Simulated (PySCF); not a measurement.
C₂H₁₀GeSi, SMILES C[SiH]([GeH3])C. Heavy atoms are numbered as in [SiH:1]([CH3:2])([CH3:3])[GeH3:4]. Hydrogens are named by the atom that carries them.

The structure is a stationary point at PBE0-D3(BJ)/def2-SVP. This is a generated structure with no PubChem entry under its InChIKey; it may be hypothetical.

Computed with PBE/def2-TZVP in PySCF.

ESP charges are fitted to the potential on shells at 1.4 to 2.0 van der Waals radii. Atomic charges (e), one atom of each kind:

| atom | meta-Löwdin | Mulliken | ESP fit | IAO | Löwdin |
|---|---|---|---|---|---|
| Si1 (SiH) | 0.56 | 0.15 | 0.75 | 0.67 | 0.09 |
| C2 (CH3) | -0.59 | -0.45 | -0.71 | -0.72 | -0.46 |
| Ge4 (GeH3) | 0.03 | -0.01 | -0.16 | 0.10 | 0.22 |
| H on Si1 | -0.09 | -0.03 | -0.18 | -0.12 | -0.02 |
| H on C2 | 0.13 | 0.13 | 0.18 | 0.16 | 0.13 |
| H on Ge4 | -0.04 | -0.01 | -0.01 | -0.06 | -0.05 |
